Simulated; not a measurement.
Species: the radium ion Ra+. Configuration: [Xe] 4f14 5d10 6s1 6p6 7s2 (not the ground configuration). Method: Dirac Kohn-Sham, PBE, spin-unpolarised, spherical densities, finite nucleus; Fermi nuclear charge, rms radius 5.7211 fm; computed with a radial shooting solver on a logarithmic mesh with Libxc functionals.

Unscreened Slater integrals over Kohn-Sham orbitals (cm^-1). Large and small components are both included.

| integral | value |
|---|---|
| F0(7s1/2,7s1/2) | 49120 |
| F0(7s1/2,6p3/2) | 59216 |
| G1(7s1/2,6p3/2) | 7210.5 |
| F0(7s1/2,6p1/2) | 60159 |
| G1(7s1/2,6p1/2) | 4712.3 |
| F0(7s1/2,6s1/2) | 61020 |
| G0(7s1/2,6s1/2) | 2786.8 |
| F0(6p3/2,6p3/2) | 94663 |
| F2(6p3/2,6p3/2) | 51804 |
| F0(6p3/2,6p1/2) | 99755 |
| G2(6p3/2,6p1/2) | 52232 |
| F0(6p3/2,6s1/2) | 104350 |
| G1(6p3/2,6s1/2) | 62514 |
| F0(6p1/2,6p1/2) | 106170 |
| F0(6p1/2,6s1/2) | 112120 |
| G1(6p1/2,6s1/2) | 76566 |
| F0(6s1/2,6s1/2) | 119540 |

Time and hardware: the calculation behind this took 0.14 s on one thread (processor not recorded).
